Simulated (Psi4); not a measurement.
Method: SAPT0/jun-cc-pVDZ, frozen core in Psi4.

Psi4 input:

```
molecule {
0 1
F 0.69824619 -0.00000000 0.00000000
F -0.69824619 0.00000000 -0.00000000
--
0 1
Si 0.96401090 -3.37470658 1.12853784
Si 1.82787027 -1.97501840 2.79904225
H -0.29576142 -4.00812524 1.58873246
H 1.93831002 -4.44304220 0.79774981
H 0.68067597 -2.59453025 -0.10071811
H 2.11109440 -2.75519681 4.02832295
H 0.85353288 -0.90668931 3.12974461
H 3.08767979 -1.34159065 2.33896674
units angstrom
symmetry c1
no_reorient
no_com
}
set basis jun-cc-pvdz
set scf_type df
set freeze_core true
energy('sapt0')
```

Part of the output:

```
    SAPT Results
  --------------------------------------------------------------------------------------------------------
    Electrostatics                 -1.33998225 [mEh]      -0.84085156 [kcal/mol]      -3.51812292 [kJ/mol]
      Elst10,r                     -1.33998225 [mEh]      -0.84085156 [kcal/mol]      -3.51812292 [kJ/mol]

    Exchange                        3.70563441 [mEh]       2.32532070 [kcal/mol]       9.72914180 [kJ/mol]
      Exch10                        3.70563441 [mEh]       2.32532070 [kcal/mol]       9.72914180 [kJ/mol]
      Exch10(S^2)                   3.69854720 [mEh]       2.32087341 [kcal/mol]       9.71053433 [kJ/mol]

    Induction                      -0.19261362 [mEh]      -0.12086687 [kcal/mol]      -0.50570700 [kJ/mol]
      Ind20,r                      -1.56811854 [mEh]      -0.98400924 [kcal/mol]      -4.11709466 [kJ/mol]
      Exch-Ind20,r                  1.61473413 [mEh]       1.01326096 [kcal/mol]       4.23948387 [kJ/mol]
      delta HF,r (2)               -0.23922921 [mEh]      -0.15011860 [kcal/mol]      -0.62809621 [kJ/mol]

    Dispersion                     -1.32157110 [mEh]      -0.82929838 [kcal/mol]      -3.46978444 [kJ/mol]
      Disp20                       -1.51961430 [mEh]      -0.95357237 [kcal/mol]      -3.98974680 [kJ/mol]
      Exch-Disp20                   0.19804320 [mEh]       0.12427399 [kcal/mol]       0.51996236 [kJ/mol]
      Disp20 (SS)                  -0.75980715 [mEh]      -0.47678618 [kcal/mol]      -1.99487340 [kJ/mol]
      Disp20 (OS)                  -0.75980715 [mEh]      -0.47678618 [kcal/mol]      -1.99487340 [kJ/mol]
      Exch-Disp20 (SS)              0.10077871 [mEh]       0.06323960 [kcal/mol]       0.26459447 [kJ/mol]
      Exch-Disp20 (OS)              0.09726449 [mEh]       0.06103439 [kcal/mol]       0.25536789 [kJ/mol]

  Total HF                          2.17303853 [mEh]       1.36360227 [kcal/mol]       5.70531189 [kJ/mol]
  Total SAPT0                       0.85146744 [mEh]       0.53430388 [kcal/mol]       2.23552745 [kJ/mol]
```
